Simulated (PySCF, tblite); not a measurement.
Isomers of C6H7O2PS, one GFN2-xTB conformer each. Single-point energies are computed at PBE0/pcSseg-1 (PySCF, gas phase, no added dispersion term), electronic only.

Question: Rank them by PBE0/pcSseg-1 energy, lowest first (kJ/mol).
A. `[CH3:1][O:2][C:3](=[O:4])[c:5]1[s:6][cH:7][p:8][c:9]1[CH3:10]` with C1–O2–C3–O4 0°, O2–C3–C5–S6 0°
B. `[CH3:1][O:2][C:3](=[O:4])[c:5]1[p:6][c:7]([CH3:8])[cH:9][s:10]1` with C1–O2–C3–O4 0°, O2–C3–C5–P6 0°
C. `[CH3:1][O:2][C:3](=[O:4])[c:5]1[p:6][cH:7][c:8]([CH3:9])[s:10]1` with C1–O2–C3–O4 0°, O2–C3–C5–P6 0°

Answer: C (0.0), A (2.8), B (6.3).

Neighbours about 10 kJ/mol apart or less (COC(=O)c1pcc(C)s1 and COC(=O)c1scpc1C; COC(=O)c1scpc1C and COC(=O)c1pc(C)cs1) can change places with a better method, another conformer or zero-point energy. GFN2-xTB itself gives, in the same order: 0.0, 14.6, 4.7. Both levels put the same isomer lowest; measured from each level's own lowest isomer, the values differ by up to 11.8 kJ/mol (COC(=O)c1scpc1C: 14.6 against 2.8).

Q: Which frontier levels, dipoles and rotational constants go with these structures?

A: 
```tsv
SMILES	HOMO (eV, PBE0/pcSseg-1)	LUMO (eV)	dipole (D)	A, B, C (MHz)
COC(=O)c1pcc(C)s1	-7.03	-2.23	2.25	2342, 643.3, 507.9
COC(=O)c1scpc1C	-7.13	-1.92	1.87	1846, 751.9, 537.9
COC(=O)c1pc(C)cs1	-7.18	-2.27	2.33	2033, 679.0, 512.3
```

Q: What happens when harmonic zero-point energies from GFN2-xTB frequencies are added?

A: 
| SMILES | ZPE (kJ/mol) | electronic (kJ/mol) | with ZPE (kJ/mol) |
| --- | --- | --- | --- |
| COC(=O)c1pcc(C)s1 | 308.7 | 0.0 | 0.0 |
| COC(=O)c1scpc1C | 308.7 | 2.8 | 2.8 |
| COC(=O)c1pc(C)cs1 | 308.4 | 6.3 | 6.0 |

The zero-point energies span 0.3 kJ/mol. The order is unchanged.

Wall time of the runs with 17 atoms in the input, where recorded: PBE0/pcSseg-1 NMR shielding in PySCF (3 runs), 47 s to 1.7 min each. They ran on one thread of Arm Neoverse V1 (where recorded). Some hosts were shared with other jobs.
